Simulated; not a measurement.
Species: U+. Configuration: [Rn] 5f3 7s2.

All-electron calculation, Dirac Kohn-Sham, PBEsol, spin-unpolarised, spherical densities, finite nucleus; open shells are shared between the two j in proportion to 2j + 1; Fermi nuclear charge, rms radius 5.8571 fm. Program: a radial shooting solver on a logarithmic mesh with Libxc functionals.

Energy parts (hartree):
part                       energy
total                 -28057.7754
kinetic                34303.3423
electron-nucleus      -72336.5498
Hartree                10446.6488
exchange-correlation    -471.2167

Orbitals (lengths in bohr, moments of r in powers of bohr; <r^-3> diverges for s and p1/2):
orbital     occ.  eigenvalue (hartree)  <r^-3>       <r^4>  small-component weight
1s1/2          2             -4248.810       -   1.965e-07                1.27e-01
2s1/2          2             -793.8274       -  0.00002666                3.00e-02
2p1/2          2             -766.3753       -  0.00001521                3.02e-02
2p3/2          4             -625.8205   35320  0.00002872                2.55e-02
3s1/2          2             -200.5843       -   0.0009482                1.03e-02
3p1/2          2             -187.9032       -   0.0008026                1.03e-02
3p3/2          4             -155.5235    8758    0.001275                8.89e-03
3d3/2          4             -135.1009    1559   0.0008074                8.78e-03
3d5/2          6             -128.5265    1200   0.0009219                8.44e-03
4s1/2          2             -51.28593       -     0.01927                3.73e-03
4p1/2          2             -45.53675       -     0.01959                3.64e-03
4p3/2          4             -37.09221    2309     0.02988                3.11e-03
4d3/2          4             -27.84349   385.5     0.03139                2.90e-03
4d5/2          6             -26.28954   288.7     0.03529                2.77e-03
4f5/2          6             -14.13300   71.16     0.03778                2.43e-03
4f7/2          8             -13.72818   66.60     0.03999                2.38e-03
5s1/2          2             -11.59941       -      0.3495                1.20e-03
5p1/2          2              -9.36099       -      0.4201                1.11e-03
5p3/2          4              -7.36038   544.8      0.6475                9.25e-04
5d3/2          4              -4.06700   74.90       1.111                7.32e-04
5d5/2          6              -3.77046   55.29       1.265                6.92e-04
5f5/2    1.28571              -0.40649   5.825       14.96                3.00e-04
5f7/2    1.71429              -0.37531   5.283       17.36                2.85e-04
6s1/2          2              -2.02089       -       8.401                2.92e-04
6p1/2          2              -1.37177       -       13.63                2.34e-04
6p3/2          4              -1.04103   86.54       23.42                1.80e-04
6d3/2          0              -0.33571   6.012       140.2                7.82e-05
6d5/2          0              -0.31258   4.250       168.0                7.09e-05
7s1/2          2              -0.36569       -       332.7                4.70e-05
7p1/2          0              -0.24008       -       719.5                3.20e-05
7p3/2          0              -0.20143   10.54        1137                2.63e-05

The highest occupied level is 7s1/2 at -9.951 eV. Summed over all electrons, <r^2> = 83.77 bohr^2, which gives a Langevin (diamagnetic) susceptibility term of -66.3 x 10^-6 cm^3/mol. For comparison, the ionisation energy in NIST's Atomic Spectra Database is 11.6 eV (measured). In exact Kohn-Sham theory the highest level is minus the ionisation energy, but local and semilocal functionals leave it too shallow, through self-interaction and a potential that decays too fast; potentials with the right tail come closer. The density falls to 0.001 e/bohr^3 at r = 4.98 bohr. The electron density at the nucleus is 6.127e+06 e/bohr^3.

Beside tabulated values, note that spin-unpolarised runs miss the spin-polarisation part of the exchange energy of open shells.

Cost: the calculation behind this took 0.25 s (wall time) on one thread (processor not recorded).
